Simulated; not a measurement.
## Nudged elastic band run: Cl2H4OSi

input.yaml

```yaml
crystal:
  periodic: [false, false, false]
  atoms:
    - { symbol: Si, position_ang: [0.370286, 0.040692, -0.10058] }
    - { symbol: H, position_ang: [0.47142, 0.319315, 1.352582] }
    - { symbol: H, position_ang: [1.694338, 0.142377, -0.78327] }
    - { symbol: Cl, position_ang: [-0.841775, 1.430578, -1.06423] }
    - { symbol: Cl, position_ang: [-0.275207, -1.903662, -0.465479] }
    - { symbol: O, position_ang: [-2.194075, -0.120735, 1.434266] }
    - { symbol: H, position_ang: [-2.688634, 0.474576, 0.83582] }
    - { symbol: H, position_ang: [-2.429552, -1.01284, 1.108491] }
basis:
  gaussian: { orbitals: "6-31G*" }
hamiltonian:
  xc: pbe
  dispersion: d4
neb:
  order_check: false
  images: 9
  f_tol: 0.05
  max_iterations: 60
  initial_path: linear
  final_atoms:
    - { symbol: Si, position_ang: [-0.12213346, -0.38661194, -0.76222555] }
    - { symbol: H, position_ang: [-1.67224714, 1.14980073, 3.31742178] }
    - { symbol: H, position_ang: [1.30985512, -0.45675296, -0.39090061] }
    - { symbol: Cl, position_ang: [-0.56276651, 1.48560429, -1.52549778] }
    - { symbol: Cl, position_ang: [-0.53413127, -1.77695656, -2.23898132] }
    - { symbol: O, position_ang: [-0.97998761, -0.69869885, 0.61870374] }
    - { symbol: H, position_ang: [-1.95446361, -0.69314218, 0.54335242] }
    - { symbol: H, position_ang: [-1.37732451, 0.74705846, 2.75572732] }
```

Launched with:

```bash
$ dft run input.yaml --threads 1 --pin off --max-ram 2048MiB --backend cpu --events-out ev --progress --plain --runs-dir out
```

Output, in part (warnings, iteration lines, the closing report on the highest movable image, with atoms numbered from 0):

```
NEB end point (image 0): max|allowed force component| = 8.394e-3 eV/Å (the criterion of neb.relax_end_points is 1.000e-2)
NEB end point (image 10): max|allowed force component| = 1.633e-3 eV/Å (the criterion of neb.relax_end_points is 1.000e-2)
NEB iter   1: max|band force component| = 4.943e0 eV/Å  barrier→ = 6.4609 eV  barrier← = 7.2924 eV  Δτ_max = 0.2000 Å  (356 SCF iters)
NEB iter   2: max|band force component| = 4.679e0 eV/Å  barrier→ = 4.8973 eV  barrier← = 5.7289 eV  Δτ_max = 0.2000 Å  (296 SCF iters)
NEB iter   3: max|band force component| = 9.803e0 eV/Å  barrier→ = 3.9491 eV  barrier← = 4.7806 eV  Δτ_max = 0.1018 Å  (284 SCF iters)
NEB iter   4: max|band force component| = 3.080e0 eV/Å  barrier→ = 3.5283 eV  barrier← = 4.3598 eV  Δτ_max = 0.2000 Å  (242 SCF iters)
NEB iter   5: max|band force component| = 6.828e0 eV/Å  barrier→ = 2.9285 eV  barrier← = 3.7600 eV  Δτ_max = 0.1030 Å  (252 SCF iters)
NEB iter   6: max|band force component| = 3.236e0 eV/Å  barrier→ = 2.6454 eV  barrier← = 3.4769 eV  Δτ_max = 0.2000 Å  (243 SCF iters)
NEB iter   7: max|band force component| = 1.592e0 eV/Å  barrier→ = 1.9355 eV  barrier← = 2.7671 eV  Δτ_max = 0.2000 Å  (251 SCF iters)
NEB iter   8: max|band force component| = 1.641e0 eV/Å  barrier→ = 1.1867 eV  barrier← = 2.0183 eV  Δτ_max = 0.1027 Å  (251 SCF iters)
NEB iter   9: max|band force component| = 2.388e0 eV/Å  barrier→ = 0.9626 eV  barrier← = 1.7942 eV  Δτ_max = 0.0505 Å  (239 SCF iters)
NEB iter  10: max|band force component| = 1.054e0 eV/Å  barrier→ = 0.8714 eV  barrier← = 1.7029 eV  Δτ_max = 0.1005 Å  (240 SCF iters)
NEB iter  11: max|band force component| = 6.474e-1 eV/Å  barrier→ = 0.9469 eV  barrier← = 1.7784 eV  Δτ_max = 0.1993 Å  (242 SCF iters)
NEB iter  12: max|band force component| = 1.389e0 eV/Å  barrier→ = 1.0744 eV  barrier← = 1.9060 eV  CI = image 5  Δτ_max = 0.2000 Å  (238 SCF iters)
NEB iter  13: max|band force component| = 1.457e0 eV/Å  barrier→ = 1.1802 eV  barrier← = 2.0118 eV  CI = image 5  Δτ_max = 0.2000 Å  (247 SCF iters)
NEB iter  14: max|band force component| = 1.220e0 eV/Å  barrier→ = 1.4848 eV  barrier← = 2.3164 eV  CI = image 5  Δτ_max = 0.2000 Å  (243 SCF iters)
NEB iter  15: max|band force component| = 6.383e-1 eV/Å  barrier→ = 1.5629 eV  barrier← = 2.3944 eV  CI = image 5  Δτ_max = 0.1996 Å  (239 SCF iters)
NEB iter  16: max|band force component| = 3.941e-1 eV/Å  barrier→ = 1.5178 eV  barrier← = 2.3493 eV  CI = image 5  Δτ_max = 0.1208 Å  (241 SCF iters)
NEB iter  17: max|band force component| = 3.727e-1 eV/Å  barrier→ = 1.5170 eV  barrier← = 2.3485 eV  CI = image 5  Δτ_max = 0.0297 Å  (236 SCF iters)
NEB iter  18: max|band force component| = 1.912e-1 eV/Å  barrier→ = 1.5113 eV  barrier← = 2.3428 eV  CI = image 5  Δτ_max = 0.0576 Å  (242 SCF iters)
NEB iter  19: max|band force component| = 1.324e-1 eV/Å  barrier→ = 1.5092 eV  barrier← = 2.3408 eV  CI = image 5  Δτ_max = 0.0175 Å  (237 SCF iters)
NEB iter  20: max|band force component| = 3.127e-2 eV/Å  barrier→ = 1.5083 eV  barrier← = 2.3399 eV  CI = image 5  Δτ_max = 0.0000 Å  (464 SCF iters)
Total energy: -35017.81816201 eV, -1286.8810815241 hartree
Atom 0 at    -0.267839    -0.096418    -0.079594 Å, force     0.003148    -0.010247     0.018279 eV/Å
Atom 1 at     0.009409    -0.001056     1.667797 Å, force     0.027030     0.006986    -0.002411 eV/Å
Atom 2 at     1.190204     0.216624    -0.160090 Å, force     0.003270     0.008868    -0.008161 eV/Å
Atom 3 at    -1.048751     1.640547    -0.968792 Å, force    -0.005931     0.008955    -0.004484 eV/Å
Atom 4 at    -0.292615    -1.834585    -1.226056 Å, force    -0.001596    -0.005645     0.002148 eV/Å
Atom 5 at    -1.869228    -0.513618     0.816744 Å, force    -0.015488    -0.022797    -0.023723 eV/Å
Atom 6 at    -2.605797     0.109160     0.618991 Å, force     0.015667     0.016951     0.005790 eV/Å
Atom 7 at    -1.008581    -0.150354     1.648599 Å, force    -0.026100    -0.003071     0.012561 eV/Å
Dipole moment:    -0.248907     0.176807     0.385012 e Å
```

The forces met the threshold. The profile has 2 maxima (images 2, 5) with wells between them (image 3): this band takes more than one step, which may be the mechanism or a detour left from its start path. Neighbouring images differ by up to 1.7 eV, so the band resolves the path poorly. The order of the point at the top wasn't checked. The orbitals stay closed-shell, which can raise the energy where a bond breaks towards radicals; this wasn't checked here.

Final band (atoms are numbered from 1 in the order of the input):

```
image  path coordinate (Å)  energy (kJ/mol)  Si1–H2 (Å)  O6–H8 (Å)  Si1–O6 (Å)
    0                 0.00              0.0        1.48       0.98        2.99
    1                 0.90              4.4        1.48       0.98        2.96
    2                 1.80              7.4        1.49       0.98        3.08
    3                 2.70              5.3        1.49       0.98        2.83
    4                 3.60             28.8        1.51       0.98        2.34
    5                 4.49            145.5        1.77       1.25        1.88
    6                 5.51            -20.3        2.57       1.94        1.68
    7                 6.52            -72.9        3.35       2.30        1.66
    8                 7.54            -79.5        4.05       2.62        1.65
    9                 8.55            -79.9        4.48       2.61        1.65
   10                 9.57            -80.2        4.63       2.61        1.66
```

Run time: 8 min on 1 thread of Arm Neoverse V1 (shared host), peak memory 0.12 GiB.
